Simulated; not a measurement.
Species: Db3+. Configuration: [Rn] 5f14 6d2.

All-electron calculation, scalar-relativistic Kohn-Sham, LDA (Slater exchange, Perdew-Wang correlation), spin-polarised, spherical densities, point nucleus; open shells are filled with parallel spins first (spin-orbit coupling, left out, can overturn this in heavy ions). Program: a radial shooting solver on a logarithmic mesh with Libxc functionals.

Energy parts (eV):
total: -1074818.61
kinetic: 1365458.84
electron-nucleus: -2812135.97
Hartree: 387773.00
exchange-correlation: -15914.47

Orbitals (lengths in bohr, moments of r in powers of bohr; <r^-3> diverges for s and p1/2; r(max) is where P^2 peaks):
| orbital | occ. | eigenvalue (eV) | <r^-3> | <r^2> | r(max) | <r^4> |
|---|---|---|---|---|---|---|
| 1s down | 1 | -162285.6 | - | 0.0001743 | 0.006172 | 9.199e-08 |
| 1s up | 1 | -162285.6 | - | 0.0001743 | 0.006172 | 9.199e-08 |
| 2s up | 1 | -32051.78 | - | 0.002560 | 0.03866 | 0.00001172 |
| 2s down | 1 | -32051.74 | - | 0.002560 | 0.03866 | 0.00001172 |
| 2p up | 3 | -25021.34 | 85480 | 0.002516 | 0.03477 | 0.00001277 |
| 2p down | 3 | -25021.30 | 85480 | 0.002516 | 0.03477 | 0.00001277 |
| 3s up | 1 | -8441.492 | - | 0.01653 | 0.1109 | 0.0004144 |
| 3s down | 1 | -8441.476 | - | 0.01653 | 0.1109 | 0.0004144 |
| 3p up | 3 | -6548.884 | 21880 | 0.01902 | 0.1176 | 0.0005663 |
| 3p down | 3 | -6548.868 | 21880 | 0.01902 | 0.1176 | 0.0005663 |
| 3d up | 5 | -5259.998 | 2101 | 0.01607 | 0.09689 | 0.0004481 |
| 3d down | 5 | -5259.970 | 2101 | 0.01607 | 0.09689 | 0.0004481 |
| 4s up | 1 | -2333.944 | - | 0.07442 | 0.2458 | 0.007892 |
| 4s down | 1 | -2333.909 | - | 0.07442 | 0.2458 | 0.007892 |
| 4p up | 3 | -1720.842 | 6159 | 0.09139 | 0.2705 | 0.01208 |
| 4p down | 3 | -1720.809 | 6159 | 0.09138 | 0.2705 | 0.01208 |
| 4d up | 5 | -1229.978 | 552.3 | 0.09854 | 0.2729 | 0.01472 |
| 4d down | 5 | -1229.939 | 552.3 | 0.09854 | 0.2729 | 0.01472 |
| 4f up | 7 | -749.5610 | 128.8 | 0.09112 | 0.2314 | 0.01415 |
| 4f down | 7 | -749.5252 | 128.8 | 0.09112 | 0.2314 | 0.01415 |
| 5s up | 1 | -581.2219 | - | 0.2953 | 0.4948 | 0.1214 |
| 5s down | 1 | -581.1473 | - | 0.2953 | 0.4948 | 0.1214 |
| 5p up | 3 | -381.1080 | 1670 | 0.3898 | 0.5603 | 0.2153 |
| 5p down | 3 | -381.0399 | 1670 | 0.3898 | 0.5603 | 0.2152 |
| 5d up | 5 | -208.4199 | 127.9 | 0.5167 | 0.6209 | 0.3980 |
| 5d down | 5 | -208.3412 | 127.9 | 0.5164 | 0.6210 | 0.3972 |
| 6s up | 1 | -112.1882 | - | 1.366 | 1.019 | 2.664 |
| 6s down | 1 | -111.7208 | - | 1.358 | 1.017 | 2.627 |
| 6p up | 3 | -64.4989 | 271.0 | 2.202 | 1.248 | 7.155 |
| 6p down | 3 | -63.6035 | 275.7 | 2.177 | 1.244 | 6.992 |
| 5f up | 7 | -50.9434 | 18.06 | 0.9621 | 0.7225 | 1.755 |
| 5f down | 7 | -50.6829 | 18.19 | 0.9502 | 0.7220 | 1.697 |
| 6d up | 2 | -28.2876 | 10.80 | 4.801 | 1.730 | 36.38 |
| 6d down | 0 | -26.9384 | 10.98 | 4.825 | 1.716 | 37.33 |

The highest occupied level is 6d up at -28.288 eV. Summed over all electrons, <r^2> = 50.23 bohr^2, which gives a Langevin (diamagnetic) susceptibility term of -39.8 x 10^-6 cm^3/mol. Spin moment in Bohr magnetons: 2. The density falls to 0.001 e/bohr^3 at r = 3.58 bohr. For comparison, the ionisation energy in NIST's Atomic Spectra Database is 33 eV (theoretical). In exact Kohn-Sham theory the highest level is minus the ionisation energy, but local and semilocal functionals leave it too shallow, through self-interaction and a potential that decays too fast; potentials with the right tail come closer.

Time and hardware: the calculation behind this needed 0.39 s of wall time on one thread (processor not recorded).
